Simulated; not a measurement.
Values are calculated unless marked as measured or tabulated.
At I, 85 electrons, occupied as [Hg] 6p5 (the NIST ground configuration). Level of theory: scalar-relativistic Kohn-Sham, PBE, spin-polarised, spherical densities, finite nucleus; open shells are filled with parallel spins first (spin-orbit coupling, left out, can overturn this in heavy ions); Fermi nuclear charge, rms radius 5.5391 fm; hard spherical wall at 15 bohr (a radial shooting solver on a logarithmic mesh with Libxc functionals).

Normalised radial functions P(r) = r R(r), r in bohr:

```
   r/bohr * 6p up, o 6p down (the largest magnitude, 0.702, reaches the edge; | marks zero, & curves that meet)
 0.000692                             &
 0.000812                             &
0.0009529                             &
 0.001127                             &
 0.001323                             &
 0.001552                             &
 0.001822                             &
 0.002138                             &
 0.002509                             &
 0.002944                             &
 0.003455                             &
 0.004087                             &
 0.004796                             |&
 0.005628                             |&
 0.006605                             |&
 0.007751                             |&
 0.009096                             |&
  0.01067                             | &
  0.01253                             | &
  0.01482                             | &
  0.01739                             |  &
  0.02041                             |  &
  0.02395                             |   &
   0.0281                             |   &
  0.03298                             |   &
   0.0387                             |   &
  0.04541                             |  &
  0.05372                             | &
  0.06304                             |&
  0.07398                            &|
  0.08682                          &  |
   0.1019                        &    |
   0.1196                       &     |
   0.1403                        &    |
   0.1646                          &  |
   0.1948                             |&
   0.2286                             |    &
   0.2682                             |      o*
   0.3148                             |       &
   0.3694                             |     &
   0.4335                             |&
   0.5087                        &    |
   0.5969                   &         |
   0.7061                &            |
   0.8287                  &          |
   0.9724                        &    |
    1.141                             |   &
    1.339                             |            &
    1.572                             |                   &
    1.844                             |                        &
    2.164                             |                          &
     2.56                             |                        o*
    3.004                             |                     &
    3.526                             |                &
    4.137                             |           &
    4.855                             |       &
    5.698                             |   *o
    6.686                             | &
    7.846                             |&
    9.282                             &
    10.89                             &
    12.78                             &
       15                             &
```

6p up: eigenvalue -6.938 eV, 4 radial nodes at r = 0.0661, 0.189, 0.445, 1.07 bohr, <r> = 2.62 bohr, 90 % of the charge inside 3.93 bohr. 6p down: eigenvalue -6.354 eV, 4 radial nodes at r = 0.0661, 0.189, 0.445, 1.07 bohr, <r> = 2.65 bohr, 90 % of the charge inside 3.98 bohr.

The run behind this took 0.33 s on one thread (processor not recorded).
